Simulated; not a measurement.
# Molecular dynamics of Sn4H2S8O

input.yaml

```yaml
accuracy: low
crystal:
  lattice:
    - [7.4, 0.0, 0.0]
    - [-3.7, 6.408588, 0.0]
    - [0.0, 0.0, 15.9]
  atoms:
    - { symbol: Sn, position: [0.0281885, -0.02934607, 0.14634359] }
    - { symbol: S, position: [0.36174178, 0.13848304, 0.23841676] }
    - { symbol: S, position: [0.19301687, 0.30252245, 0.05293916] }
    - { symbol: Sn, position: [0.02738449, 0.46941937, 0.14520726] }
    - { symbol: S, position: [0.36048232, 0.63548785, 0.23795794] }
    - { symbol: S, position: [0.19457925, 0.80374347, 0.05395941] }
    - { symbol: Sn, position: [0.5277628, -0.02934122, 0.14653943] }
    - { symbol: S, position: [0.86155041, 0.13749106, 0.23855525] }
    - { symbol: S, position: [0.69471029, 0.30247295, 0.05306783] }
    - { symbol: Sn, position: [0.52636889, 0.46788175, 0.14517887] }
    - { symbol: S, position: [0.85994589, 0.63547902, 0.23780496] }
    - { symbol: S, position: [0.69411639, 0.80320125, 0.05426711] }
    - { symbol: O, position: [0.19166213, 0.80632534, 0.40791403] }
    - { symbol: H, position: [0.04987067, 0.72675364, 0.38667689] }
    - { symbol: H, position: [0.25417421, 0.72300149, 0.39164979] }
basis:
  ecutwfc: 420.0
kpoints:
  mp_grid: { grid: [2, 2, 1] }
hamiltonian:
  xc: pbe
  dispersion: d3bj
scf:
  occupations: { method: fermi_dirac, width: 0.02 }
  lower_state_search: "off"
md:
  timestep: 0.5
  n_steps: 300
  ensemble: nvt_langevin
  temperature: 300.0
  initial_velocities: maxwell_boltzmann
  seed: 948833
  friction: 0.02
```

Launched with:

```bash
$ dft run input.yaml --threads 2 --pin off --max-ram 5120MiB --backend cpu --events-out ev --progress --plain --runs-dir out
```

It starts from a partly relaxed structure (largest force component 0.07 eV/Å).

Output, in part (step lines):

```
md step     0: t =     0.00 fs  T =   280.0 K  F+E_penalty+E_count = -31919.77231129 eV  E_kin = 0.542892 eV  (10 SCF iters)
md step     1: t =     0.50 fs  T =   269.9 K  F+E_penalty+E_count = -31919.77004374 eV  E_kin = 0.523385 eV  (7 SCF iters)
md step     2: t =     1.00 fs  T =   257.6 K  F+E_penalty+E_count = -31919.76315155 eV  E_kin = 0.499381 eV  (7 SCF iters)
md step     3: t =     1.50 fs  T =   243.8 K  F+E_penalty+E_count = -31919.75424128 eV  E_kin = 0.472627 eV  (7 SCF iters)
md step     4: t =     2.00 fs  T =   243.8 K  F+E_penalty+E_count = -31919.74705623 eV  E_kin = 0.472797 eV  (7 SCF iters)
md step     5: t =     2.50 fs  T =   252.2 K  F+E_penalty+E_count = -31919.74419759 eV  E_kin = 0.488962 eV  (5 SCF iters)
md step     6: t =     3.00 fs  T =   225.3 K  F+E_penalty+E_count = -31919.74682430 eV  E_kin = 0.436919 eV  (5 SCF iters)
md step     7: t =     3.50 fs  T =   200.9 K  F+E_penalty+E_count = -31919.75242434 eV  E_kin = 0.389489 eV  (5 SCF iters)
[... lines left out ...]
md step   299: t =   149.50 fs  T =   270.8 K  F+E_penalty+E_count = -31919.35370645 eV  E_kin = 0.525109 eV  (5 SCF iters)
md step   300: t =   150.00 fs  T =   255.2 K  F+E_penalty+E_count = -31919.34804902 eV  E_kin = 0.494878 eV  (7 SCF iters)
```

The steps, from the saved trajectory:

```tsv
time (fs)	T (K)	potential energy less start (eV)
0	280	0.000
5	191	0.018
10	216	0.056
15	239	0.117
20	218	0.174
25	178	0.251
30	193	0.280
35	219	0.329
40	239	0.327
45	273	0.346
50	202	0.362
55	182	0.353
60	196	0.373
65	172	0.397
70	187	0.399
75	239	0.388
80	175	0.405
85	234	0.400
90	250	0.414
95	271	0.407
100	287	0.425
105	296	0.427
110	307	0.381
115	308	0.377
120	342	0.355
125	342	0.352
130	355	0.336
135	402	0.363
140	289	0.398
145	211	0.433
150	255	0.424
```

All steps were run. A run of 0.15 ps of so small a system gives no equilibrium averages. Limits of this set-up: slab without dipole correction, a typed lattice constant that wasn't relaxed here, low accuracy level.

Mean squared displacements from the first frame to the last, about the centre of mass: Sn 0.01 Å², S 0.01 Å², O 0.07 Å², H 0.30 Å².

Last frame:

```xyz
15
Lattice="7.4000 0.0000 0.0000 -3.7000 6.4086 0.0000 0.0000 0.0000 15.9000" Properties=species:S:1:pos:R:3
Sn 0.356 -0.226 2.508
S 2.096 0.875 3.845
S 0.253 1.934 0.894
Sn -1.628 3.024 2.354
S 0.280 4.027 3.786
S -1.613 5.348 0.942
Sn 4.021 -0.262 2.400
S 5.864 0.867 3.915
S 4.048 1.979 0.850
Sn 2.160 2.935 2.265
S 4.077 4.010 3.853
S 2.279 5.197 0.896
O -1.682 4.955 6.395
H -2.615 4.825 6.225
H -1.253 4.085 6.168
```

Run time: 15 min on 2 threads of Intel(R) Xeon(R) Platinum 8488C (Sapphire Rapids), with other jobs on the host, peak memory 1.2 GiB.
